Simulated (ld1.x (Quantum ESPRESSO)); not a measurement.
# Pseudopotential generation for Po (Z = 84): TM, LDA (PZ), scalar-relativistic.

* Element: Po (Z = 84)
* Generator: ld1.x (Quantum ESPRESSO) 7.5
* Type: norm-conserving Troullier–Martins (Kleinman–Bylander form)
* Functional: LDA (PZ)
* Relativity: scalar-relativistic
* Frozen core: [Xe] 4f14 5d10
* Valence charge: 6
* Reference configuration: 6s2 6p4
* Partial waves: 6s (bound): rc 1.70 bohr; 6p (bound): rc 2.05 bohr; 6d channel at 0.15 Ry: rc 1.80 bohr
* Local potential: all-electron potential smoothed inside 1.90 bohr (lloc = -1)
* Core correction: Bessel-smoothed model core inside 1.00 bohr

Q: Estimate the cutoffs (Ry, on a coarse ladder) from which the occupation-weighted sum of valence levels, in a spherical-Bessel basis at the reference potential, stays within 10 and 1 mRy of its value at 400 Ry.

A: 30 Ry and 60 Ry.

Q: What does a ghost test show?

A: Ghost states, extra bound levels that the all-electron valence spectrum of the same l lacks: d at -57.2 eV, s at -28.4 eV. A true bound ghost makes a file unfit for plane-wave use. The logarithmic derivative shows an extra or strongly shifted pseudo pole above the reference energy (p near 1.44 Ry, d near 2.13 Ry).

Q: Which valence shell sets the plane-wave cutoff?

A: 6s: its level needs 50 Ry to come within 1 mRy, against 18 Ry for 6p.

Q: Tests: 6s2 6p3; 6s2 6p2; 6s2 6p1; 6s1 6p4; 6s0 6p6; 6s2 6p3.5; 6s1 6p5. Which has the largest error in its energy relative to the reference configuration, and how large is it?

A: 6s2 6p1, with -160 meV (all-electron minus pseudo) on +52.59 eV.

The run behind this took 1.6 s of wall time on one thread (processor not recorded).
